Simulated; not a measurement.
Dy IV, 63 electrons, occupied as [Kr] 4d10 4f9 5s1 5p6 6s1 (not the ground configuration).

All-electron calculation, scalar-relativistic Kohn-Sham, AM05, spin-polarised, spherical densities, point nucleus; open shells are filled with parallel spins first (spin-orbit coupling, left out, can overturn this in heavy ions). Program: a radial shooting solver on a logarithmic mesh with Libxc functionals.

Energy parts (hartree):
part                       energy
total                 -12146.2109
kinetic                13102.9950
electron-nucleus      -29644.1893
Hartree                 4649.2343
exchange-correlation    -254.2509

Orbitals (lengths in bohr, moments of r in powers of bohr; r(max) is where P^2 peaks; r(90%) holds 90 % of the orbital's charge):
\begin{tabular}{lrrrrrr}
orbital & occ. & eigenvalue (hartree) & r(90%) & <r^4> & <r^2> & r(max) \\ \hline
1s up & 1 & -1971.834 & 0.0383 & 9.931e-07 & 0.0006100 & 0.01338 \\
1s down & 1 & -1971.828 & 0.0383 & 9.931e-07 & 0.0006100 & 0.01338 \\
2s up & 1 & -329.6211 & 0.139 & 0.0001562 & 0.009529 & 0.07608 \\
2s down & 1 & -329.6147 & 0.139 & 0.0001561 & 0.009529 & 0.07608 \\
2p up & 3 & -292.7001 & 0.129 & 0.0001176 & 0.007713 & 0.06170 \\
2p down & 3 & -292.6946 & 0.129 & 0.0001176 & 0.007712 & 0.06170 \\
3s up & 1 & -74.53835 & 0.344 & 0.005983 & 0.06300 & 0.2156 \\
3s down & 1 & -74.45499 & 0.344 & 0.005967 & 0.06291 & 0.2156 \\
3p up & 3 & -63.20720 & 0.350 & 0.006292 & 0.06327 & 0.2119 \\
3p down & 3 & -63.12410 & 0.349 & 0.006271 & 0.06317 & 0.2118 \\
3d up & 5 & -48.61776 & 0.330 & 0.004975 & 0.05293 & 0.1729 \\
3d down & 5 & -48.55279 & 0.330 & 0.004951 & 0.05281 & 0.1728 \\
4s up & 1 & -15.97285 & 0.761 & 0.1461 & 0.3169 & 0.4940 \\
4s down & 1 & -15.80009 & 0.761 & 0.1460 & 0.3168 & 0.4940 \\
4p up & 3 & -12.23767 & 0.817 & 0.1921 & 0.3584 & 0.5160 \\
4p down & 3 & -12.06601 & 0.816 & 0.1921 & 0.3583 & 0.5159 \\
4d up & 5 & -7.15219 & 0.913 & 0.2986 & 0.4286 & 0.5342 \\
4d down & 5 & -6.97987 & 0.914 & 0.2997 & 0.4290 & 0.5341 \\
5s up & 1 & -3.15686 & 1.79 & 4.503 & 1.758 & 1.137 \\
5s down & 0 & -3.03208 & 1.82 & 4.728 & 1.800 & 1.145 \\
5p up & 3 & -2.21550 & 2.08 & 8.160 & 2.332 & 1.277 \\
5p down & 3 & -2.11395 & 2.12 & 8.637 & 2.399 & 1.293 \\
4f up & 7 & -1.60299 & 1.32 & 1.486 & 0.7804 & 0.5330 \\
4f down & 2 & -1.43586 & 1.36 & 1.703 & 0.8202 & 0.5343 \\
6s up & 1 & -0.95873 & 4.10 & 123.5 & 9.398 & 2.706 \\
6s down & 0 & -0.90019 & 4.22 & 137.6 & 9.857 & 2.738 \\
\end{tabular}

The highest occupied level is 6s up at -26.088 eV. The configuration is held as typed, so some empty levels lie below it. The density falls to 0.001 e/bohr^3 at r = 3.96 bohr.

Timing: the run behind this took 0.28 s (wall time) on one thread (processor not recorded).
